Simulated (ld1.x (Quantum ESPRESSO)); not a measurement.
**Pseudopotential generation for O (Z = 8): ultrasoft, PBE, non-relativistic.**

O, ultrasoft, made with ld1.x (Quantum ESPRESSO) 7.5 (PBE, non-relativistic). Core [He], reference 2s2 2p2 (charge +2). Waves: 2s (bound): rcut 0.50, rcutus 0.60 bohr; 2s channel at -2.6 Ry: rcut 0.50, rcutus 0.60 bohr; 2p (bound): rcut 1.05, rcutus 1.15 bohr; 2p channel at -0.9 Ry: rcut 1.05, rcutus 1.15 bohr; 3d channel at 0.05 Ry: rcut 0.70, rcutus 0.95 bohr; 3d channel at 0.8 Ry: rcut 0.70, rcutus 0.95 bohr. Local part: all-electron potential smoothed inside 0.45 bohr (lloc = -1). Core correction: Bessel-smoothed model core inside 0.55 bohr. Augmentation charge: PSQ, inside the norm-conserving radii.

All-electron outer shells of the reference configuration (PBE, non-relativistic, ld1.x):

```tsv
shell	level (eV)	outermost node (bohr)	outermost maximum (bohr)
2s	-58.29	0.28	0.84
2p	-43.25	–	0.75
```

Calculated quality:

| Quantity | Value |
| --- | --- |
| Ghost test | ghost state, extra bound levels that the all-electron valence spectrum of the same l lacks: s at -336.8 eV (d not tested); a true bound ghost makes a file unfit for plane-wave use (spherical-Bessel basis up to 400 Ry, 20 bohr box) |
| Configuration tests | 1 of 7 tests not solved or not reliable; not counted: 2s2 2p4 (solver errors, printed error -364 eV) |
| Lowest eigenvalue of the overlap operator | -11.56 (d channel); it is negative, so in a basis up to 400 Ry S is not positive definite and the file is unfit for use |
| Density cutoff estimated by the generator | 925 Ry |

Note: ghost state, extra bound levels that the all-electron valence spectrum of the same l lacks: s at -336.8 eV (d not tested). A true bound ghost makes a file unfit for plane-wave use. Its overlap operator is not positive definite in a basis up to 400 Ry (lowest eigenvalue d -11.56), so the file is unfit for use: the generalised eigenproblem breaks down once the basis is large enough, and its test numbers describe a broken file.

Generation and tests took about 1.1 s on one core of a shared server CPU.
